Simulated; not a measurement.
## Which isomer of C2H5NSSi gives these data?

These gas-phase data were calculated for one isomer of C2H5NSSi at B3LYP/def2-SVP (harmonic, unscaled wavenumbers; equilibrium rotational constants with average atomic masses):

* rotational constants: 4.894, 1.848, 1.449 GHz
* all wavenumbers above 1500 cm⁻¹: 3103, 3044, 2658, 2367, 2254, 2237

Candidates:

(1) `N#CCS[SiH3]`, a singlet
(2) `C1=N[SiH2]SC1`, a singlet
(3) `N#CC[SiH2]S`, a singlet

Question: Which candidate do the data belong to?

Answer: Candidate (3). The band at 2658 cm⁻¹ lies where the S–H stretch is expected; (1), (2) have no mode between 2500 and 2800 cm⁻¹.

The same quantities for all candidates:

```
     rotational constants (GHz)         wavenumbers above 1500 cm⁻¹  E above the lowest, B3LYP/def2-SVP (kcal/mol)
(1)         4.947, 1.921, 1.521  3123, 3065, 2376, 2257, 2241, 2220                                           19.1
(2)         4.384, 3.893, 2.141  3088, 3044, 3030, 2236, 2231, 1731                                            0.0
(3)         4.894, 1.848, 1.449  3103, 3044, 2658, 2367, 2254, 2237                                            3.2
```

Each candidate is one conformer. Programs: an electronic-structure code.

Run times: 6 timed runs behind this (inputs of 10 atoms) needed 23 s to 2.3 min of wall time each (median 89 s), on 2 threads of Intel Xeon at 2.7 GHz. Launch command: `dft run input.yaml --threads 2 --pin off --max-ram 4350MiB --events-out events.jsonl --progress --plain --runs-dir runs`. The hosts were shared with other jobs. The program was a development build.
